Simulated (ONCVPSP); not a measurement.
**Plane-wave convergence, ONCV potential for Am (Z = 95)**

Am (Z = 95), optimised norm-conserving Vanderbilt (ONCV), made with ONCVPSP 4.0.1 (PBE, scalar-relativistic). Core [Xe] 4f14 5d10 5f7, reference 6s2 6p6 7s2. Waves: 6s+7s: rc 2.45 bohr, ncon 3, nbas 8, qcut 5.1 1/bohr, 2 projectors; 6p: rc 2.35 bohr, ncon 3, nbas 7, qcut 5.3 1/bohr, 2 projectors, debl 2.8 Ha; d scattering state at 0.02 Ha: rc 2.60 bohr, ncon 3, nbas 6, qcut 3.6 1/bohr, 2 projectors, debl 2.3 Ha. Local part: polynomial inside 1.65 bohr (lpopt 4, dvloc0 0 Ha). Core correction: Teter function, fcfact 1.75, rcfact 1.7.

In the d channel the program set the typed energies aside and used 0.050, 2.350 Ha.

**Question.** For each optimised wave give the share of its norm inside rc, the residual kinetic energy above qcut (Ha) and the cutoffs (Ha) for errors of 10, 1, 0.1 and 0.01 mHa per electron.

**Answer.**

```csv
wave,norm inside rc,residual KE,10 mHa,1 mHa,0.1 mHa,0.01 mHa
6s,0.979,7.1e-07,3.1,8.0,9.9,11.3
7s,0.095,1.2e-06,2.5,7.5,9.9,11.5
6p,0.854,2.9e-06,3.9,8.2,10.9,13.2
p projector 2,0.189,6.4e-05,6.0,10.0,13.5,37.6
d projector 1,0.060,1.2e-05,2.4,4.0,5.3,7.0
d projector 2,0.205,4.1e-04,5.4,6.4,7.8,26.8
```

The occupied waves need 8.2 Ha and 11 Ha for 1 and 0.1 mHa. Note: no bound ghost flagged; GHOST(+) flagged for s at 95.9 eV.

Time and hardware: the ONCVPSP run behind this needed 5.2 s of wall time on one thread (processor not recorded).
